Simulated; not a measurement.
Values are calculated unless marked as measured or tabulated.
Numerical settings for the neptunium ion Np+, [Rn] 5f4 6d1 7s1. Code: a radial shooting solver on a logarithmic mesh with Libxc functionals. Model: non-relativistic Kohn-Sham, PBE, spin-polarised, spherical densities, point nucleus; open shells are filled with parallel spins first (spin-orbit coupling, left out, can overturn this in heavy ions); relativity is left out, which matters for an element this heavy. The defaults (mesh step 0.008 in ln r, mesh end at 40 bohr or more with all orbitals vanishing there, Anderson mixing 0.5 over 9 steps, residual threshold near 1e-9 with the energy settled to 1e-9 hartree or 1e-11 of itself, here a cap of 67 iterations) give E = -26335.472 hartree and 7s at -8.350 eV in 14 iterations. Run on one thread of a shared host, so times are rough (Arm Neoverse N1): 0.38 s of CPU time, 0.38 s wall, 14 iterations on 2686 mesh points. Changes against that run (0 stands for a change within the tolerance of the run):

\begin{tabular}{lrrrrr}
setting & iterations & converged & E (mhartree) & e(7s) (meV) & CPU (s) \\ \hline
mesh step in ln r 0.05 & 14 & yes & +0.617 & +0.0306 & 0.09 \\
mesh step in ln r 0.003 & 14 & yes & 0 & 0 & 0.95 \\
mesh step in ln r 0.03 & 14 & yes & +0.0461 & 0 & 0.12 \\
residual threshold 1e-13 & 35 & yes & 0 & 0 & 0.61 \\
residual threshold 0.001 & 8 & yes & 0 & +0.568 & 0.27 \\
mixing 0.2 & 16 & yes & 0 & 0 & 0.41 \\
linear mixing, mixing 0.5 & 30 & yes & 0 & 0 & 0.6 \\
linear mixing, mixing 0.8 & 67 & no & 0 & 0 & 1.3 \\
mixing history 3 & 16 & yes & 0 & 0 & 0.39 \\
iteration cap 5 & 5 & no & +0.0569 & +24.8 & 0.16 \\
\end{tabular}

No run marked as converged misses the energy by more than 1 mhartree. A mesh that ends early acts as a hard wall.
